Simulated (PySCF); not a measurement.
Someone meant to run CCSD/STO-3G (PySCF) on C3H9BO3, singlet, geometry from GFN2-xTB.

Here is a job for PySCF.
```python
from pyscf import gto, scf, cc

mol = gto.M(
    atom='''
B    -0.00227492   -0.00958623    0.00215028
O     0.84032955    0.90906200    0.55714382
C     0.78727063    2.26912165    0.18676269
H    -0.14876939    2.72141152    0.52248313
H     1.63093697    2.76393147    0.66838089
H     0.85704070    2.38012666   -0.89715821
O     0.07925083   -1.31832532    0.38407448
C     1.01318219   -1.73635226    1.35509872
H     0.76270884   -1.31788518    2.33262732
H     0.96568486   -2.82484417    1.39499728
H     2.02158757   -1.41486489    1.08753294
O    -0.91074400    0.38583612   -0.93020591
C    -1.80540290   -0.51232238   -1.55099325
H    -1.69823125   -1.51781701   -1.14459220
H    -2.82310458   -0.15245611   -1.38495399
H    -1.59746993   -0.52493561   -2.62337675
''',
    basis='sto-3g',
    verbose=4,
)

mf = scf.RHF(mol)
mf.max_cycle = 2
mf.kernel()

mycc = cc.CCSD(mf)
mycc.kernel()
print('E(CCSD) = %.10f' % mycc.e_tot)
```

Output, abridged:

```
DIIS = <class 'pyscf.scf.diis.CDIIS'>
diis_start_cycle = 1
diis_space = 8
diis_damp = 0
SCF conv_tol = 1e-09
SCF conv_tol_grad = None
SCF max_cycles = 2
direct_scf = True
direct_scf_tol = 1e-13
Set gradient conv threshold to 3.16228e-05
Initial guess from minao.
init E= -364.847513263321
  HOMO = -0.353032212740179  LUMO = 0.232541617693782  gap/eV = 15.93428
cycle= 1 E= -363.37433849285  delta_E= 1.47  |g|= 0.649  |ddm|= 4.81
  HOMO = -0.246535513472112  LUMO = 0.423077591694133  gap/eV = 18.22110
cycle= 2 E= -363.514792484805  delta_E= -0.14  |g|= 0.172  |ddm|= 0.988
SCF not converged.
SCF energy = -363.514792484805

******** <class 'pyscf.cc.ccsd.CCSD'> ********
CC2 = 0
CCSD nocc = 28, nmo = 44
max_cycle = 50
direct = 0
conv_tol = 1e-07
conv_tol_normt = 1e-05
diis_space = 6
diis_start_cycle = 0
diis_start_energy_diff = 1e+09
Init t2, MP2 energy = -363.831007417233  E_corr(MP2) -0.316214932427417
Init E_corr(CCSD) = -0.324971401386825
cycle = 1  E_corr(CCSD) = -0.362238435869064  dE = -0.0372670345  norm(t1,t2) = 0.0880749
cycle = 2  E_corr(CCSD) = -0.385236111111159  dE = -0.0229976752  norm(t1,t2) = 0.0266161
cycle = 3  E_corr(CCSD) = -0.390656777423852  dE = -0.00542066631  norm(t1,t2) = 0.0117357
cycle = 4  E_corr(CCSD) = -0.394671552286778  dE = -0.00401477486  norm(t1,t2) = 0.00432487
cycle = 5  E_corr(CCSD) = -0.394637889671506  dE = 3.36626153e-05  norm(t1,t2) = 0.000847763
cycle = 6  E_corr(CCSD) = -0.394617442175709  dE = 2.04474958e-05  norm(t1,t2) = 0.000285975
cycle = 7  E_corr(CCSD) = -0.394615808102776  dE = 1.63407293e-06  norm(t1,t2) = 7.34043e-05
cycle = 8  E_corr(CCSD) = -0.394615989400911  dE = -1.81298135e-07  norm(t1,t2) = 2.67819e-05
cycle = 9  E_corr(CCSD) = -0.394616798042285  dE = -8.08641374e-07  norm(t1,t2) = 1.13559e-05
cycle = 10  E_corr(CCSD) = -0.394616660567165  dE = 1.3747512e-07  norm(t1,t2) = 3.10987e-06
cycle = 11  E_corr(CCSD) = -0.394616650251177  dE = 1.03159879e-08  norm(t1,t2) = 8.44945e-07
CCSD converged
E(CCSD) = -363.9094091350566  E_corr = -0.394616650251177
E(CCSD) = -363.9094091351
```

### Question
What went wrong, and how is it mended?

### Answer
The correlated step ran on an unconverged SCF. The run doesn't converge: `SCF not converged.`. Mend: converge the SCF first.
```diff
 mf = scf.RHF(mol)
-mf.max_cycle = 2
 mf.kernel()
```
The mended run converges to -363.91100 Eh.
